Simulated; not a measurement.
The numbers below are computed, except where a source is named.
Problem. Code: a radial shooting solver on a logarithmic mesh with Libxc functionals. Model: scalar-relativistic Kohn-Sham, LDA (Slater exchange, Perdew-Wang correlation), spin-polarised, spherical densities, finite nucleus; open shells are filled with parallel spins first (spin-orbit coupling, left out, can overturn this in heavy ions); Fermi nuclear charge, rms radius of each element as measured or else 0.836 A^(1/3) + 0.57 fm. Response by self-consistent Sternheimer equations with the Hartree and adiabatic LDA kernel, the relativistic mass of each level held fixed and spin-orbit coupling left out. For heavy and open-shell atoms this level of theory can miss by tens of per cent. Estimate the static dipole polarisabilities of Cu+ ([Ar] 3d10) and No+ ([Rn] 5f14 7s1) and the C6 coefficients of the three pairs.

Solution. alpha = 8.170 and 41.62 bohr^3; C6 = 27.94 (Cu+-Cu+), 93.86 (Cu+-No+), 341.7 (No+-No+) hartree bohr^6.

Of two timed runs behind this, the shorter needed 1.4 s of wall time and the longer 4.9 s, on one thread (processor not recorded).
